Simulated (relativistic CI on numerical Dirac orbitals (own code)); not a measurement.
**Line list: Forbidden lines, Cn⁴³⁺**

Computed by Dirac-Coulomb-Breit CI, KLI orbitals optimised for each configuration, a model potential for QED, unscaled Slater integrals (own radial code, finite nucleus).

CI space (outside the closed core [Kr] 4d10 4f14): 5s²5p⁶5d, 5s²5p⁶5f, 5s²5p⁵5d², 5s²5p⁶5g, 5s²5p⁵5d5f, 5s²5p⁶6s, 5s5p⁶5d², 5s²5p⁵5d5g, 5s²5p⁶6p, 5s5p⁶5d5f, 5s²5p⁶6d, 5s²5p⁵5d6s, 5s5p⁶5d5g, 5s²5p⁶6f, 5s²5p⁵5d6p, 5s²5p⁶7s, 5s²5p⁶6g, 5s²5p⁶7p, 5s5p⁶5f6s, 5s²5p⁵5d6d, 5p⁶5d³, 5p⁵5d⁴, 5p⁵5d³5f, 5p⁶5d5f², 5p⁶5f³, 5p⁵5d²5f², 5p⁶5f²5g, 5p⁵5d5f³, 5p⁶5f²6s, 5s5p⁶5f², 5s5p⁵5f³. Double excitations out of closed p, d and f shells are left out; levels of such configurations are missing from the list, as are those of other unlisted configurations, and high levels can miss mixing partners. These lack a partner that the ground configuration has and come out too high: 5s²5p⁵5d5g, 5s²5p⁵5d6s, 5s²5p⁵5d6p, 5s²5p⁵5d6d, 5s²5p⁶6p.

| λ vac (Å) | Lower | Upper | Type | A (s⁻¹) | E lower (10³ cm⁻¹) | E upper (10³ cm⁻¹) |
| --- | --- | --- | --- | --- | --- | --- |
| 35.579 | 5s²5p⁵5d² ⁴D°5/2 [8] | 5s²5p⁵5d6s ⁴F°9/2 [137] | E2 | 7.02e+07 | 1637.5 | 4448.2 |
| 35.872 | 5s²5p⁵5d² ⁴G°9/2 [9] | 5s²5p⁵5d6s ⁴F°9/2 [137] | E2 | 1.25e+08 | 1660.5 | 4448.2 |
| 35.949 | 5s²5p⁶5d ²D3/2 [1] | 5s²5p⁶6s ²S1/2 [34] | E2 | 4.34e+08 | 0.0 | 2781.7 |
| 35.951 | 5s²5p⁵5d² ⁴F°7/2 [10] | 5s²5p⁵5d6s ⁴F°9/2 [137] | E2 | 1.25e+08 | 1666.6 | 4448.2 |
| 36.175 | 5s²5p⁵5d² ⁴P°5/2 [12] | 5s²5p⁵5d6s ⁴F°9/2 [137] | E2 | 4.23e+07 | 1683.9 | 4448.2 |
| 36.283 | 5s²5p⁵5d² ²H°11/2 [13] | 5s²5p⁵5d6s ⁴F°9/2 [137] | E2 | 1.07e+08 | 1692.1 | 4448.2 |
| 40.788 | 5s²5p⁵5d² ⁴G°11/2 [23] | 5s²5p⁵5d6s ⁴F°9/2 [137] | E2 | 1.92e+08 | 1996.5 | 4448.2 |
| 40.927 | 5s²5p⁶5d ²D5/2 [2] | 5s²5p⁶6s ²S1/2 [34] | E2 | 4.30e+08 | 338.4 | 2781.7 |
| 41.090 | 5s²5p⁵5d² ²F°7/2 [24] | 5s²5p⁵5d6s ⁴F°9/2 [137] | E2 | 2.55e+07 | 2014.5 | 4448.2 |
| 41.374 | 5s²5p⁵5d² ⁴F°9/2 [26] | 5s²5p⁵5d6s ⁴F°9/2 [137] | E2 | 3.51e+07 | 2031.2 | 4448.2 |
| 46.758 | 5s²5p⁵5d5f ⁴I15/2 [74] | 5s²5p⁵5d5f ²I13/2 [297] | M1 | 7.86e+07 | 3746.2 | 5884.9 |
| 47.214 | 5s²5p⁵5d² ⁴G°11/2 [23] | 5s²5p⁵5d² ²G°9/2 [125] | E2 | 1.57e+07 | 1996.5 | 4114.5 |
| 47.214 | 5s²5p⁵5d² ⁴G°11/2 [23] | 5s²5p⁵5d² ²G°9/2 [125] | M1 | 8.15e+07 | 1996.5 | 4114.5 |
| 47.229 | 5s²5p⁵5d² ²F°7/2 [24] | 5s²5p⁵5d² ²F°5/2 [128] | M1 | 5.77e+07 | 2014.5 | 4131.8 |
| 47.265 | 5s²5p⁵5d² ²D°5/2 [25] | 5s²5p⁵5d² ²F°5/2 [128] | E2 | 1.94e+07 | 2016.1 | 4131.8 |
| 47.265 | 5s²5p⁵5d² ²D°5/2 [25] | 5s²5p⁵5d² ²F°5/2 [128] | M1 | 2.53e+07 | 2016.1 | 4131.8 |
| 47.772 | 5s²5p⁵5d² ²H°11/2 [13] | 5s²5p⁵5d² ²H°9/2 [88] | E2 | 1.62e+07 | 1692.1 | 3785.3 |
| 47.772 | 5s²5p⁵5d² ²H°11/2 [13] | 5s²5p⁵5d² ²H°9/2 [88] | M1 | 8.00e+07 | 1692.1 | 3785.3 |
| 47.895 | 5s²5p⁵5d² ²G°7/2 [14] | 5s²5p⁵5d² ²H°9/2 [88] | E2 | 9.19e+06 | 1697.4 | 3785.3 |
| 48.001 | 5s²5p⁵5d² ⁴F°9/2 [26] | 5s²5p⁵5d² ²G°9/2 [125] | E2 | 2.34e+07 | 2031.2 | 4114.5 |
| 48.001 | 5s²5p⁵5d² ⁴F°9/2 [26] | 5s²5p⁵5d² ²G°9/2 [125] | M1 | 3.96e+07 | 2031.2 | 4114.5 |
| 48.659 | 5s²5p⁵5d² ²F°7/2 [16] | 5s²5p⁵5d² ²H°9/2 [88] | M1 | 7.67e+06 | 1730.2 | 3785.3 |
| 48.659 | 5s²5p⁵5d² ²F°7/2 [16] | 5s²5p⁵5d² ²H°9/2 [88] | E2 | 1.22e+07 | 1730.2 | 3785.3 |
| 48.671 | 5s²5p⁵5d5f ⁴H13/2 [96] | 5s²5p⁵5d5f ²I13/2 [297] | M1 | 3.98e+07 | 3830.3 | 5884.9 |
| 49.032 | 5s²5p⁵5d² ²F°7/2 [28] | 5s²5p⁵5d² ²F°5/2 [128] | M1 | 3.08e+07 | 2092.4 | 4131.8 |
| 49.115 | 5s²5p⁵5d² ²G°9/2 [19] | 5s²5p⁵5d² ²H°9/2 [88] | E2 | 1.95e+07 | 1749.3 | 3785.3 |
| 49.115 | 5s²5p⁵5d² ²G°9/2 [19] | 5s²5p⁵5d² ²H°9/2 [88] | M1 | 3.71e+07 | 1749.3 | 3785.3 |
| 49.329 | 5s²5p⁵5d² ⁴S°3/2 [18] | 5s²5p⁵5d² ⁴P°1/2 [81] | M1 | 5.71e+07 | 1742.4 | 3769.6 |
| 49.452 | 5s²5p⁵5d² ²F°7/2 [28] | 5s²5p⁵5d² ²G°9/2 [125] | E2 | 1.00e+07 | 2092.4 | 4114.5 |
| 50.615 | 5s²5p⁵5d² ²F°5/2 [20] | 5s²5p⁵5d² ²H°9/2 [88] | E2 | 9.51e+06 | 1809.6 | 3785.3 |

Terms are leading LS components. Brackets give the number of a level in order of energy, since labels repeat. The list gives strong lines, with weight on those to low levels, among the lowest 400 of 7639 levels, so that lines to higher ones, which can be the strongest, are missing. Levels whose partners in the same complex of configurations lie outside the list can be far off, and so can their lines. Rates are taken at the computed energies, electric ones in the length gauge.

At this charge energies of transitions that change n are usually good to better than 1 %, and those within a shell (Δn = 0) to a few per cent.

LS names give the leading component of a level, which can be under half, so a name can repeat, a term be missing and a line seem to break the LS rules.

Time and hardware: the run behind this took 20 s (wall time) on one thread of Intel Xeon Platinum 8259CL (Skylake/Cascade Lake). The host was shared with other jobs, which can slow a run.
